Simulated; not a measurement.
Pa2+, 89 electrons, occupied as [Rn] 5f2 6d1 (the NIST ground configuration).

Method: Dirac Kohn-Sham, PBE, spin-unpolarised, spherical densities, finite nucleus; open shells are shared between the two j in proportion to 2j + 1; Fermi nuclear charge, rms radius 5.6995 fm; computed with a radial shooting solver on a logarithmic mesh with Libxc functionals.

Energy parts (eV):
total: -742482.14
kinetic: 902851.65
electron-nucleus: -1909082.16
Hartree: 276498.71
exchange-correlation: -12750.35

Orbitals (lengths in bohr, moments of r in powers of bohr; r(90%) holds 90 % of the orbital's charge):
orbital      occ.  eigenvalue (eV)      <r^2>       <r^4>   <1/r>  r(90%)  small-component weight
1s1/2           2        -112641.8  0.0002703   2.080e-07   120.1  0.0257                1.24e-01
2s1/2           2        -20961.71   0.003988  0.00002838   30.30  0.0909                2.92e-02
2p1/2           2        -20225.37   0.002751  0.00001626   30.28  0.0788                2.93e-02
2p3/2           4        -16600.40   0.003918  0.00003017   22.50  0.0922                2.49e-02
3s1/2           2        -5280.359    0.02579    0.001010   11.04   0.221                1.00e-02
3p1/2           2        -4941.298    0.02317   0.0008572   10.96   0.213                9.96e-03
3p3/2           4        -4108.593    0.02931    0.001346   8.903   0.238                8.66e-03
3d3/2           4        -3562.183    0.02203   0.0008546   8.806   0.213                8.56e-03
3d5/2           6        -3392.203    0.02367   0.0009730   8.386   0.220                8.23e-03
4s1/2           2        -1344.494     0.1200     0.02065   4.730   0.467                3.61e-03
4p1/2           2        -1191.400     0.1198     0.02107   4.623   0.470                3.51e-03
4p3/2           4        -975.5664     0.1476     0.03182   3.916   0.521                3.01e-03
4d3/2           4        -729.1383     0.1476     0.03370   3.735   0.531                2.80e-03
4d5/2           6        -689.3100     0.1566     0.03781   3.588   0.546                2.68e-03
4f5/2           6        -365.7987     0.1518     0.04148   3.315   0.559                2.34e-03
4f7/2           8        -355.5326     0.1563     0.04388   3.260   0.567                2.29e-03
5s1/2           2        -305.6332     0.5217      0.3822   2.087   0.965                1.14e-03
5p1/2           2        -246.6768     0.5689      0.4629   1.976    1.01                1.05e-03
5p3/2           4        -196.4828     0.7020      0.7059   1.716    1.13                8.81e-04
5d3/2           4        -109.8643     0.9029       1.237   1.491    1.30                6.91e-04
5d5/2           6        -102.4581     0.9616       1.406   1.437    1.34                6.54e-04
5f5/2    0.857143         -15.3463      2.874       18.15  0.8803    2.49                2.68e-04
5f7/2     1.14286         -14.6234      3.051       20.66  0.8566    2.57                2.55e-04
6s1/2           2         -58.1691      2.555       9.342  0.8782    2.15                2.75e-04
6p1/2           2         -41.3007      3.209       15.16  0.7768    2.43                2.19e-04
6p3/2           4         -33.0854      4.119       25.10  0.6717    2.76                1.71e-04
6d3/2         0.4         -14.3604      8.646       120.4  0.4609    4.11                8.07e-05
6d5/2         0.6         -13.7187      9.317       139.4  0.4425    4.26                7.47e-05
7s1/2           0         -14.5956      14.44       296.1  0.3515    5.12                5.17e-05
7p1/2           0         -10.9068      20.01       570.0  0.2965    6.03                3.76e-05
7p3/2           0          -9.6836      24.36       835.6  0.2673    6.62                3.17e-05

The highest occupied level is 6d5/2 at -13.719 eV. The configuration is held as typed, so some empty levels lie below it. Summed over all electrons, <r^2> = 62.61 bohr^2, which gives a Langevin (diamagnetic) susceptibility term of -49.6 x 10^-6 cm^3/mol.

The run behind this took 0.3 s of wall time on one thread (processor not recorded).
